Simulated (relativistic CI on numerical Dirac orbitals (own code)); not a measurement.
# Line list: Electric-dipole lines, Cf⁴⁷⁺

Calculated at this level of theory: Dirac-Coulomb-Breit CI, KLI orbitals optimised for each configuration, QED by a radiative potential, unscaled Slater integrals (own radial code, finite nucleus).

Configurations in the expansion (outside the closed core [Ar] 3d10): 4s²4p⁶4d¹⁰4f⁵, 4s²4p⁶4d⁹4f⁶, 4s²4p⁶4d¹⁰4f⁴5s, 4s²4p⁵4d¹⁰4f⁶, 4s²4p⁶4d¹⁰4f⁴5p, 4s²4p⁶4d¹⁰4f³5s², 4s4p⁶4d¹⁰4f⁶, 4s²4p⁶4d¹⁰4f³5s5p, 4s²4p⁶4d¹⁰4f⁴5d, 4s²4p⁶4d¹⁰4f³5p², 4s²4p⁶4d¹⁰4f³5s5d, 4p⁶4d¹⁰4f⁷, 4s²4p⁶4d¹⁰4f⁴6p. Levels of other configurations are missing.

```csv
λ vac (nm),Lower,Upper,A (s⁻¹),log gf,S velocity/length
3.1357,4s²4p⁶4d¹⁰4f⁵ ⁴G°5/2 [1],4s²4p⁶4d⁹4f⁶ ⁴D7/2 [385],1.17e+11,-0.86,0.83
3.1552,4s²4p⁶4d¹⁰4f⁵ ⁴G°5/2 [1],4s²4p⁶4d⁹4f⁶ ²G7/2 [355],7.36e+10,-1.06,0.83
3.2508,4s²4p⁶4d¹⁰4f⁵ ⁴G°5/2 [1],4s²4p⁶4d⁹4f⁶ ⁴F3/2 [276],1.73e+11,-0.96,0.75
3.2531,4s²4p⁶4d¹⁰4f⁵ ⁴G°5/2 [1],4s²4p⁶4d⁹4f⁶ ⁴F3/2 [274],7.21e+11,-0.34,0.74
3.2556,4s²4p⁶4d¹⁰4f⁵ ⁶H°7/2 [2],4s²4p⁶4d⁹4f⁶ ⁴D5/2 [396],5.31e+10,-1.30,0.75
3.2564,4s²4p⁶4d¹⁰4f⁵ ⁶H°7/2 [2],4s²4p⁶4d⁹4f⁶ ⁴I9/2 [395],1.24e+11,-0.70,0.84
3.2582,4s²4p⁶4d¹⁰4f⁵ ⁶H°7/2 [2],4s²4p⁶4d⁹4f⁶ ⁴G9/2 [391],9.54e+10,-0.82,0.84
3.2658,4s²4p⁶4d¹⁰4f⁵ ⁶H°7/2 [2],4s²4p⁶4d⁹4f⁶ ⁴G9/2 [380],8.75e+10,-0.85,0.83
3.2668,4s²4p⁶4d¹⁰4f⁵ ⁶H°7/2 [2],4s²4p⁶4d⁹4f⁶ ⁴I9/2 [378],1.09e+11,-0.76,0.83
3.2681,4s²4p⁶4d¹⁰4f⁵ ⁶H°5/2 [3],4s²4p⁶4d⁹4f⁶ ⁶D3/2 [397],1.85e+11,-0.93,0.75
3.2761,4s²4p⁶4d¹⁰4f⁵ ⁴F°3/2 [4],4s²4p⁶4d⁹4f⁶ ⁶D3/2 [397],1.10e+11,-1.15,0.76
3.2769,4s²4p⁶4d¹⁰4f⁵ ⁶H°7/2 [2],4s²4p⁶4d⁹4f⁶ ⁴F5/2 [365],9.85e+10,-1.02,0.76
3.2869,4s²4p⁶4d¹⁰4f⁵ ⁶H°7/2 [2],4s²4p⁶4d⁹4f⁶ ⁶F5/2 [353],9.35e+10,-1.04,0.72
3.3035,4s²4p⁶4d¹⁰4f⁵ ⁶H°9/2 [7],4s²4p⁶4d⁹4f⁶ ⁶F11/2 [400],6.22e+10,-0.91,0.84
3.3070,4s²4p⁶4d¹⁰4f⁵ ²L°15/2 [6],4s²4p⁶4d⁹4f⁶ ⁴K17/2 [390],2.72e+10,-1.10,0.89
3.3265,4s²4p⁶4d¹⁰4f⁵ ²L°15/2 [6],4s²4p⁶4d⁹4f⁶ ⁴K17/2 [364],6.98e+10,-0.68,0.88
3.3468,4s²4p⁶4d¹⁰4f⁵ ²L°15/2 [6],4s²4p⁶4d⁹4f⁶ ⁶I17/2 [347],2.66e+10,-1.09,0.90
3.3672,4s²4p⁶4d¹⁰4f⁵ ⁴I°11/2 [8],4s²4p⁶4d⁹4f⁶ ⁴I13/2 [345],4.05e+10,-1.02,0.86
3.3734,4s²4p⁶4d¹⁰4f⁵ ²L°15/2 [6],4s²4p⁶4d⁹4f⁶ ⁴K17/2 [324],4.26e+10,-0.88,0.89
3.3959,4s²4p⁶4d¹⁰4f⁵ ⁴L°13/2 [9],4s²4p⁶4d⁹4f⁶ ⁴K15/2 [329],3.51e+10,-1.01,0.88
```

Terms are leading LS components. Brackets give the number of a level in order of energy, since labels repeat. The list gives strong lines, with weight on those to low levels, among the lowest 400 of 9793 levels, so that lines to higher ones, which can be the strongest, are missing. Levels whose partners in the same complex of configurations lie outside the list can be far off, and so can their lines. Rates are taken at the computed energies, electric ones in the length gauge. A velocity-to-length ratio far from 1 marks an uncertain rate.

At this charge energies of transitions that change n are usually good to better than 1 %, and those within a shell (Δn = 0) to a few per cent.

LS names give the leading component of a level, which can be under half, so a name can repeat, a term be missing and a line seem to break the LS rules.

Time and hardware: the run behind this took 21 s on one thread (processor not recorded).
